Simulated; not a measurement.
Values are calculated unless marked as measured or tabulated.
All-electron atom: Li in [He] 2s1. Level of theory: scalar-relativistic Kohn-Sham, exchange-only r2SCAN, spin-polarised, spherical densities, finite nucleus; open shells are filled with parallel spins first; meta-GGA in the generalised Kohn-Sham scheme; Fermi nuclear charge, rms radius 2.444 fm (a radial shooting solver on a logarithmic mesh with Libxc functionals).

Normalised radial functions P(r) = r R(r), r in bohr:

```
   r/bohr * 1s up, o 1s down, + 2s up (the largest magnitude, 1.18, reaches the edge; | marks zero, & curves that meet)
  0.01852                             |+  &
  0.02298                             |+   &
   0.0283                             |+    &
  0.03512                             |+     &
  0.04324                             |+      &
  0.05367                             | +       &
  0.06661                             | +         &
  0.08201                             | +           &
   0.1018                             |  +            &
   0.1253                             |  +              &
   0.1555                             |  +                 &
   0.1915                             |   +                  &
   0.2376                             |   +                    &
   0.2926                             |   +                     &
   0.3631                             |   +                      &
   0.4471                             |   +                     &
   0.5549                             |  +                     &
   0.6832                             | +                   &
   0.8479                             +                 &
    1.052                           + |            &
    1.296                         +   |        &
    1.608                      +      |    &
     1.98                    +        |  &
    2.457                  +          |&
    3.025                 +           &
    3.755                 +           &
    4.623                   +         &
    5.738                      +      &
    7.064                         +   &
    8.767                           + &
    10.79                            +&
     13.4                             &
```

1s up: eigenvalue -52.821 eV, 0 radial nodes, <r> = 0.576 bohr, 90 % of the charge inside 1.04 bohr. 1s down: eigenvalue -52.643 eV, 0 radial nodes, <r> = 0.578 bohr, 90 % of the charge inside 1.05 bohr. 2s up: eigenvalue -3.188 eV, 1 radial node at r = 0.838 bohr, <r> = 3.88 bohr, 90 % of the charge inside 6.04 bohr.

Run time: the run behind this took 0.33 s (wall time) on one thread (processor not recorded).
